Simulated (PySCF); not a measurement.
Molecule: `FC(Br)(Br)Br`, CBr₃F.

Mapped SMILES: `[F:1][C:2]([Br:3])([Br:4])[Br:5]`.

Geometry PBE0-D3(BJ)/def2-SVP throughout; GIAO in PySCF 2.14.0 with density-fitted response routines, gas phase, one conformer, non-relativistic; equivalent atoms averaged; basis pcSseg-2.

Q: How do the absolute shieldings σ depend on the functional? (ppm; last column core-seconds on shared hosts with different chips, so compare them loosely; the GGAs took longer than the global hybrids here, which isn't the general rule, and the cause wasn't traced)

A: 
```tsv
functional	kind	F1	C2	Br3/Br4/Br5	core-s
HF	Hartree–Fock	243.0	61.3	1460.2	31
LDA	LDA	115.6	10.0	899.8	42
PBE	GGA	121.6	14.6	983.7	46
BLYP	GGA	120.7	5.5	901.8	49
BP86	GGA	121.8	13.6	956.1	47
OPBE	GGA	137.1	28.3	1121.5	46
KT2	GGA	112.3	24.3	985.3	49
KT3	GGA	126.1	24.8	1038.4	49
B97-D	GGA	132.1	15.0	952.0	47
B3LYP	global hybrid	152.6	16.3	1030.1	41
PBE0	global hybrid	160.8	27.3	1137.9	39
mPW1PW91	global hybrid	162.2	26.0	1125.7	38
WP04	global hybrid	164.1	0.7	927.9	42
B97-2	global hybrid	162.0	26.9	1116.1	43
BHandHLYP	global hybrid	191.5	32.9	1197.8	43
CAM-B3LYP	range-separated hybrid	175.2	25.9	1092.0	60
wB97X-D	range-separated hybrid	178.4	31.8	1144.7	66
LC-wPBE	range-separated hybrid	200.1	40.6	1213.3	73
```

Q: Which nucleus moves most, in ppm?

A: Br3/Br4/Br5 (bromine bonded to C): from 899.8 ppm with LDA to 1460.2 ppm with HF. The smallest spread is 60.6 ppm, at C2.

Relativistic effects, spin–orbit coupling among them, are left out; they matter for Br and for the light atoms bonded to it.

Hardware used for the timed runs behind this: one thread of Arm Neoverse V1 or Intel Xeon Platinum 8375C. The machines were shared with other jobs.
